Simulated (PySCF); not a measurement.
Isomers of C10H10, from PBE0-D3(BJ)/def2-SVP geometry optimisation, gas phase (PySCF 2.14.0). One conformer each, no zero-point energy, no frequencies.

Task: Which is lowest in electronic energy at this level?
A. `C#CC1=CC=CC12CCC2`: A = 1758, B = 1491, C = 921.8 MHz, dipole 0.88 D
B. `[CH2:1]=[CH:2][C:3]1=[CH:4]/[CH:5]=[CH:6]\[CH:7]=[CH:8]/[CH:9]=[CH:10]\1` with C1–C2–C3–C4 177°, C3–C4–C5–C6 54°, C5–C6–C7–C8 -54°, C7–C8–C9–C10 57°, C2–C3–C10–C9 125°: A = 2399, B = 1070, C = 829.4 MHz, dipole 0.29 D
C. `C#CC1=CC2(C=C1)CCC2`: A = 4129, B = 771.1, C = 722.3 MHz, dipole 1.40 D
D. 3-methylindene (`CC1=CCc2ccccc21`): A = 2513, B = 1260, C = 848.0 MHz, dipole 0.64 D

Result: D. That is 3-methylindene, `CC1=CCc2ccccc21`, 67.3 kcal/mol below the next.

```json
{"SMILES": "CC1=CCc2ccccc21", "mapped SMILES": "[CH3:1][C:2]1=[CH:3][CH2:4][c:5]2[cH:6][cH:7][cH:8][cH:9][c:10]21", "E (Eh)": "-386.36743", "relative (kcal/mol)": "0.0", "relative (kJ/mol)": "0.0", "dipole (D)": "0.64"}
{"SMILES": "C=CC1=C/C=C\\C=C/C=C\\1", "mapped SMILES": "[CH2:1]=[CH:2][C:3]1=[CH:4]/[CH:5]=[CH:6]\\[CH:7]=[CH:8]/[CH:9]=[CH:10]\\1", "E (Eh)": "-386.26016", "relative (kcal/mol)": "67.3", "relative (kJ/mol)": "281.6", "dipole (D)": "0.29"}
{"SMILES": "C#CC1=CC=CC12CCC2", "mapped SMILES": "[CH:1]#[C:2][C:3]1=[CH:4][CH:5]=[CH:6][C:7]12[CH2:8][CH2:9][CH2:10]2", "E (Eh)": "-386.23493", "relative (kcal/mol)": "83.1", "relative (kJ/mol)": "347.9", "dipole (D)": "0.88"}
{"SMILES": "C#CC1=CC2(C=C1)CCC2", "mapped SMILES": "[CH:1]#[C:2][C:3]1=[CH:4][C:5]2([CH:6]=[CH:7]1)[CH2:8][CH2:9][CH2:10]2", "E (Eh)": "-386.22938", "relative (kcal/mol)": "86.6", "relative (kJ/mol)": "362.4", "dipole (D)": "1.40"}
```

As drawn, the lowest has an aromatic ring, which the highest lacks; the highest has a four-membered ring, a C≡C bond and a quaternary carbon, which the lowest lacks.

Timing: 4 timed runs behind this (PBE0-D3(BJ)/def2-SVP geometry optimisation; inputs of 20 atoms) took 2.2 to 4 min of wall time each, on one thread of various Arm Neoverse and Intel Xeon processors (where recorded). Some hosts were shared with other jobs.
